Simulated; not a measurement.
The numbers below are computed, except where a source is named.
Ionisation of the actinium ion Ac+, [Rn] 7s2, to Ac2+, [Rn] 7s1, under several functionals. Scalar-relativistic Kohn-Sham, spin-polarised, spherical densities, point nucleus; open shells are filled with parallel spins first (spin-orbit coupling, left out, can overturn this in heavy ions); a radial shooting solver on a logarithmic mesh with Libxc functionals.

| functional | E(Ac+) (hartree) | Exc (hartree) | IE (eV) | -e(HOMO) (eV) | <r> HOMO (bohr) | IE error (eV) |
|---|---|---|---|---|---|---|
| LDA (Slater exchange, VWN5 correlation) | -25690.6547 | -431.6452 | 12.012 | 9.472 | 3.904 | +0.262 |
| LDA (Slater exchange, Perdew-Zunger correlation) | -25690.6310 | -431.6214 | 12.034 | 9.479 | 3.903 | +0.284 |
| HCTH/407 | -25717.3202 | -458.6760 | 12.138 | 9.250 | 3.959 | +0.388 |
| exchange-only LDA | -25681.2755 | -422.1893 | 10.891 | 8.529 | 3.975 | -0.859 |
| SOGGA | -25696.5550 | -437.4786 | 11.627 | 9.217 | 3.924 | -0.123 |
| OLYP | -25712.1778 | -453.3392 | 11.501 | 8.920 | 3.963 | -0.249 |
| exchange-only B88 | -25700.1009 | -440.9248 | 10.963 | 8.576 | 3.991 | -0.787 |

NIST Atomic Spectra Database: 11.75 eV (semi-empirical). Closest: SOGGA. The Delta-SCF values span 1.25 eV, the total energies 36.04 hartree. The highest occupied level is 7s.

Run times: 14 timed runs behind this took 0.35 to 0.48 s of wall time each (median 0.4 s), on one thread (processor not recorded).
